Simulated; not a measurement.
Consider the formal exchange of groups at a Ge–C bond: `[CH3][GeH]([F])[F]` + `CCOCCCl` → `CC[O][GeH]([F])[F]` + `CCCCl`.

Gas-phase electronic energies from the program, PBE0-D4/def2-TZVP geometries. CBS: MP2 limit from def2 TZ/QZ plus the TZ coupled-cluster correction, frozen cores. DFT in def2-TZVPP. For Ge outer-core shells are correlated without core-valence functions, which leaves a few kJ/mol of doubt a bond. Scalar relativity is left out up to krypton. Each species was taken in one conformer, which may not be the lowest.

| level | ΔE (kJ/mol) |
| --- | --- |
| r2SCANh | -70.1 |
| CAM-B3LYP | -67.6 |

Q: What does CCSD(T)/CBS give? (Estimate.)

A: The calculation gave: -70.9 kJ/mol. The listed levels differ from it by 0.8, 3.3 kJ/mol.

Q: What do rigid-rotor, harmonic-oscillator terms from PBE0-D4/def2-TZVP frequencies (298.15 K, 1 bar) make of the CCSD(T)/CBS value? (Best estimate.)

A: Computed: ΔZPE = +2.4 kJ/mol, ΔH = -68.8 kJ/mol, ΔS = 1 J/(mol·K), ΔG = -69.2 kJ/mol. Modes under 50 cm⁻¹ make the entropy rough.

Largest T1 diagnostic among the species: 0.012.

At CCSD(T), def2-SVP lies −6.1 kJ/mol from the extrapolated value and def2-TZVPP −1.8 kJ/mol. From BLYP to BHLYP (50 % exact exchange), in def2-TZVPP and without D4, ΔE moves by −5.7 kJ/mol.

CCSD(T)/CBS has its own doubt, a few kJ/mol and more with outer-core shells, so smaller differences from it don't rank the levels.

Wall times of runs on species here (8 to 15 atoms): PBE0-D4/def2-TZVPP single point (4 runs), 2.1 to 17 s each on 2 threads, plus one NVIDIA H100 GPU for 2 of the runs; PBE0-D4/def2-TZVP vibrational analysis (4 runs), 97 s to 3.3 min each on 2 threads, plus one NVIDIA H100 GPU for 2 of the runs. They ran on AMD EPYC 7R13 or Arm Neoverse V1 (where recorded). Some hosts and some GPUs were shared, so the times are rough. The program was a development build.
